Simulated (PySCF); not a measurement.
Cartesian coordinates (Å):
```xyz
10

C     -1.5003     0.1187    -0.0862
Si     0.2462    -0.4105     0.3257
C      1.6278     0.7313     0.1703
Si     2.2848    -0.1053    -1.2016
H     -1.8986     0.7413     0.7191
H     -1.5180     0.7037    -1.0064
H     -2.1588    -0.7446    -0.2011
H      0.2293    -1.3821     1.4469
H      1.9197     1.6059     0.7288
H      0.7679    -1.2583    -0.8955
```
Charge 0, spin multiplicity 1.

### Question
What is the computed LUMO, HOMO and dipole moment (B3LYP-D3(BJ)/def2-TZVP (PySCF))?

### Answer

| Item | Value |
|---|---|
| LUMO | -1.39 eV |
| HOMO | -6.44 eV |
| dipole moment | 0.224 e·Å |
